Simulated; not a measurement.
**Nudged elastic band run: GaH₃OSi**

input.yaml

```yaml
crystal:
  periodic: [false, false, false]
  atoms:
    - { symbol: O, position_ang: [0.911265, -0.744456, 0.006093] }
    - { symbol: Si, position_ang: [-0.269195, 0.057659, -0.879141] }
    - { symbol: Ga, position_ang: [0.013138, 0.233264, 1.374259] }
    - { symbol: H, position_ang: [-1.332936, -0.774099, -1.518997] }
    - { symbol: H, position_ang: [0.188268, 1.091672, -1.856066] }
    - { symbol: H, position_ang: [0.531559, 0.07196, 2.827652] }
magnetization:
  spin_polarized: true
basis:
  gaussian: { orbitals: def2-SVP }
hamiltonian:
  xc: r2scan
neb:
  order_check: false
  images: 5
  f_tol: 0.5
  max_iterations: 60
  final_atoms:
    - { symbol: O, position_ang: [0.06853528, -0.85951326, -0.47138442] }
    - { symbol: Si, position_ang: [-0.65448076, 0.71542861, -1.17811901] }
    - { symbol: Ga, position_ang: [0.02014047, 0.59942389, 1.08416505] }
    - { symbol: H, position_ang: [-0.5949412, -1.56135078, -0.4007407] }
    - { symbol: H, position_ang: [0.74593024, 1.29172734, -1.42656881] }
    - { symbol: H, position_ang: [0.45691497, -0.2497158, 2.34644789] }
  initial_path:
    images:
      - { positions_ang: [[0.911265, -0.744456, 0.006093], [-0.269195, 0.057659, -0.879141], [0.013138, 0.233264, 1.374259], [-1.332936, -0.774099, -1.518997], [0.188268, 1.091672, -1.856066], [0.531559, 0.07196, 2.827652]] }
      - { positions_ang: [[0.7585245, -0.81853283, 0.02115801], [-0.29178416, 0.06519666, -0.96279842], [0.02169706, 0.2776009, 1.3780407], [-1.12534528, -0.82608094, -1.1650477], [0.24409832, 1.18509526, -1.6452549], [0.43490856, 0.05272095, 2.32770231]] }
      - { positions_ang: [[0.605784, -0.89260967, 0.03622302], [-0.31437332, 0.07273432, -1.04645584], [0.03025612, 0.32193779, 1.3818224], [-0.91775455, -0.87806288, -0.8110984], [0.29992864, 1.27851853, -1.4344438], [0.33825812, 0.0334819, 1.82775262]] }
      - { positions_ang: [[0.45304351, -0.9666865, 0.05128802], [-0.33696248, 0.08027198, -1.13011326], [0.03881518, 0.36627469, 1.3856041], [-0.71016383, -0.93004481, -0.4571491], [0.35575895, 1.37194179, -1.2236327], [0.24160767, 0.01424286, 1.32780293]] }
      - { positions_ang: [[0.3248741, -0.93096209, -0.12293612], [-0.44280191, 0.29199085, -1.14611517], [0.03259028, 0.44399109, 1.28512441], [-0.67175629, -1.14048014, -0.4383463], [0.48581605, 1.34520364, -1.29127807], [0.31337677, -0.07374336, 1.66735125]] }
      - { positions_ang: [[0.19670469, -0.89523767, -0.29716027], [-0.54864133, 0.50370973, -1.16211709], [0.02636537, 0.52170749, 1.18464473], [-0.63334874, -1.35091546, -0.4195435], [0.61587314, 1.31846549, -1.35892344], [0.38514587, -0.16172958, 2.00689957]] }
      - { positions_ang: [[0.06853528, -0.85951326, -0.47138442], [-0.65448076, 0.71542861, -1.17811901], [0.02014047, 0.59942389, 1.08416505], [-0.5949412, -1.56135078, -0.4007407], [0.74593024, 1.29172734, -1.42656881], [0.45691497, -0.2497158, 2.34644789]] }
```

Command:

```bash
$ dft run input.yaml --threads 2 --pin off --max-ram 3072MiB --backend cpu --events-out ev --progress --plain --runs-dir out
```

Output, in part (warnings, iteration lines, the closing report on the highest movable image, with atoms numbered from 0):

```
NEB end point (image 0): max|allowed force component| = 1.073e-2 eV/Å (the criterion of neb.relax_end_points is 1.000e-1)
NEB end point (image 6): max|allowed force component| = 1.389e-2 eV/Å (the criterion of neb.relax_end_points is 1.000e-1)
NEB iter   1: max|band force component| = 6.830e2 eV/Å  barrier→ = 131.7582 eV  barrier← = 131.0292 eV  Δτ_max = 0.1703 Å  (340 SCF iters)
NEB iter   2: max|band force component| = 2.216e2 eV/Å  barrier→ = 59.8471 eV  barrier← = 59.1181 eV  Δτ_max = 0.1948 Å  (210 SCF iters)
NEB iter   3: max|band force component| = 1.396e2 eV/Å  barrier→ = 41.4484 eV  barrier← = 40.7195 eV  Δτ_max = 0.1888 Å  (214 SCF iters)
NEB iter   4: max|band force component| = 7.582e1 eV/Å  barrier→ = 22.3885 eV  barrier← = 21.6595 eV  Δτ_max = 0.1986 Å  (205 SCF iters)
NEB iter   5: max|band force component| = 4.377e1 eV/Å  barrier→ = 13.8814 eV  barrier← = 13.1524 eV  Δτ_max = 0.1905 Å  (216 SCF iters)
NEB iter   6: max|band force component| = 2.050e1 eV/Å  barrier→ = 8.8131 eV  barrier← = 8.0841 eV  Δτ_max = 0.1859 Å  (209 SCF iters)
NEB iter   7: max|band force component| = 9.582e0 eV/Å  barrier→ = 5.6574 eV  barrier← = 4.9284 eV  Δτ_max = 0.1890 Å  (216 SCF iters)
NEB iter   8: max|band force component| = 8.105e0 eV/Å  barrier→ = 4.6693 eV  barrier← = 3.9403 eV  Δτ_max = 0.1007 Å  (220 SCF iters)
NEB iter   9: max|band force component| = 2.947e0 eV/Å  barrier→ = 4.0627 eV  barrier← = 3.3337 eV  Δτ_max = 0.1960 Å  (196 SCF iters)
NEB iter  10: max|band force component| = 1.965e0 eV/Å  barrier→ = 3.3685 eV  barrier← = 2.6395 eV  Δτ_max = 0.1937 Å  (197 SCF iters)
NEB iter  11: max|band force component| = 1.358e0 eV/Å  barrier→ = 2.9917 eV  barrier← = 2.2627 eV  Δτ_max = 0.1948 Å  (189 SCF iters)
NEB iter  12: max|band force component| = 7.583e-1 eV/Å  barrier→ = 2.8162 eV  barrier← = 2.0873 eV  Δτ_max = 0.1582 Å  (187 SCF iters)
NEB iter  13: max|band force component| = 6.448e-1 eV/Å  barrier→ = 2.7752 eV  barrier← = 2.0462 eV  CI = image 3  Δτ_max = 0.1007 Å  (189 SCF iters)
NEB iter  14: max|band force component| = 3.638e-1 eV/Å  barrier→ = 2.7631 eV  barrier← = 2.0341 eV  CI = image 3  Δτ_max = 0.0000 Å  (400 SCF iters)
Total energy: -62335.90050094 eV, -2290.8020906186 hartree
Atom 0 at     0.387641    -0.952237    -0.188714 Å, force     0.199039    -0.209707     0.410933 eV/Å
Atom 1 at    -0.472205     0.455806    -1.045154 Å, force    -0.266609     0.197072    -0.009500 eV/Å
Atom 2 at    -0.133947     0.251552     1.249733 Å, force     0.161980    -0.070256    -0.118316 eV/Å
Atom 3 at    -0.786675    -1.067583    -0.984755 Å, force     0.009659     0.106594    -0.091393 eV/Å
Atom 4 at     0.522348     1.397010    -1.690802 Å, force     0.002585    -0.027000    -0.003588 eV/Å
Atom 5 at     0.524937    -0.148548     2.613492 Å, force    -0.106655     0.003298    -0.188136 eV/Å
Dipole moment:    -0.112881     0.199959     0.243919 e Å
```

The run converged. The threshold of 0.5 eV/Å is loose, so the images may lie well off the minimum-energy path. Neighbouring images differ by up to 1.2 eV, so the band resolves the path poorly. The order of the stationary point at the top wasn't checked. The orbitals were unrestricted but ended closed-shell.

Final band (atoms are numbered from 1 in the order of the input):

| image | path coordinate (Å) | energy (kcal/mol) | Si2–H4 (Å) | O1–H4 (Å) |
| --- | --- | --- | --- | --- |
| 0 | 0.00 | 0.0 | 1.49 | 2.71 |
| 1 | 0.43 | 8.9 | 1.47 | 2.35 |
| 2 | 0.86 | 37.5 | 1.47 | 1.90 |
| 3 | 1.29 | 63.7 | 1.56 | 1.42 |
| 4 | 1.70 | 37.4 | 1.84 | 1.03 |
| 5 | 2.11 | 20.6 | 2.19 | 0.97 |
| 6 | 2.52 | 16.8 | 2.41 | 0.97 |

Run time: 10 min on 2 threads of Arm Neoverse N1, on a shared host, peak memory 0.22 GiB.
